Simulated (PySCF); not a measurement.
A parent and its derivatives

Theory: PySCF, TDDFT CAM-B3LYP/def2-SVPD, vertical, gas phase, core orbitals frozen in the response. Geometries: GFN2-xTB; one conformer of each isolated species. Triplets are in the Tamm–Dancoff approximation. 'Strongest' means the level of largest summed f among the lowest 8 singlets; it needn't be the same kind of state in each.

Parent: `c1ccpc(F)c1`, with lowest singlet excitation energy 4.78 eV, HOMO energy -8.40 eV, LUMO energy -0.69 eV, oscillator strength of the strongest level 0.42, HOMO–LUMO gap 7.71 eV, lowest triplet energy 3.15 eV. Its spectrum: 4.78 eV (f 0.029); 5.21 eV (f 0.098); 5.34 eV (f 0.019); 6.10 eV (f 0.268); 6.13 eV (f 0.001).

(1) How do these changes move the values? H replaced by CN (`N#Cc1cccc(F)p1`); F replaced by Cl (`Clc1ccccp1`); H replaced by OCH3 (`COc1cccc(F)p1`); F replaced by CF3 (`FC(F)(F)c1ccccp1`); F replaced by H (`c1ccpcc1`); F replaced by CH3 (`Cc1ccccp1`); H replaced by F (`Fc1cccc(F)p1`); F replaced by OCH3 (`COc1ccccp1`); F replaced by C2H5 (`CCc1ccccp1`).

Results:

(1) 

```csv
change,SMILES,Δ S1 (eV),Δ HOMO (eV),Δ LUMO (eV),Δ f (strongest),Δ gap (eV),Δ T1 (eV)
H replaced by CN,N#Cc1cccc(F)p1,-0.30,-0.65,-1.02,-0.01,-0.37,-0.20
F replaced by Cl,Clc1ccccp1,-0.13,+0.09,-0.10,-0.03,-0.19,-0.07
H replaced by OCH3,COc1cccc(F)p1,-0.25,+0.35,+0.20,-0.04,-0.15,+0.04
F replaced by CF3,FC(F)(F)c1ccccp1,+0.06,-0.43,-0.35,0.00,+0.08,+0.06
F replaced by H,c1ccpcc1,+0.15,+0.14,+0.29,+0.06,+0.15,+0.09
F replaced by CH3,Cc1ccccp1,0.00,+0.34,+0.38,-0.02,+0.03,+0.04
H replaced by F,Fc1cccc(F)p1,-0.05,-0.25,-0.26,-0.04,-0.01,-0.05
F replaced by OCH3,COc1ccccp1,-0.25,+0.64,+0.42,-0.02,-0.22,+0.04
F replaced by C2H5,CCc1ccccp1,+0.01,+0.36,+0.34,-0.03,-0.03,+0.01
```

S1 falls most with H replaced by CN (-0.30 eV), and it rises most with F replaced by H (+0.15 eV). S1 is simply the lowest singlet of each species and needn't be the same kind of state throughout. Over these 9 changes the shifts of S1 and of the HOMO–LUMO gap correlate with r = 0.95.

Lowest levels of each derivative:
- `N#Cc1cccc(F)p1`: 4.48 eV (f 0.039); 4.91 eV (f 0.090); 5.11 eV (f 0.015)
- `Clc1ccccp1`: 4.65 eV (f 0.017); 5.01 eV (f 0.088); 5.24 eV (f 0.019)
- `COc1cccc(F)p1`: 4.54 eV (f 0.029); 5.08 eV (f 0.052); 5.48 eV (f 0.013)
- `FC(F)(F)c1ccccp1`: 4.84 eV (f 0.020); 5.09 eV (f 0.017); 5.21 eV (f 0.094)
- `c1ccpcc1`: 4.93 eV (f 0.003); 5.13 eV (f 0.019); 5.24 eV (f 0.131)
- `Cc1ccccp1`: 4.78 eV (f 0.012); 5.15 eV (f 0.018); 5.15 eV (f 0.097)
- `Fc1cccc(F)p1`: 4.73 eV (f 0.007); 5.09 eV (f 0.130); 5.56 eV (f 0.020)
- `COc1ccccp1`: 4.53 eV (f 0.041); 5.17 eV (f 0.034); 5.25 eV (f 0.012)
- `CCc1ccccp1`: 4.79 eV (f 0.014); 5.10 eV (f 0.092); 5.10 eV (f 0.020)

Cost: 10 timed runs behind this (TDDFT CAM-B3LYP/def2-SVPD; inputs of 11 to 17 atoms) took 22 s to 2.7 min of wall time each (median 66 s), on one thread of various Arm Neoverse and Intel Xeon processors (where recorded). Some hosts were shared with other jobs, which can slow a run.
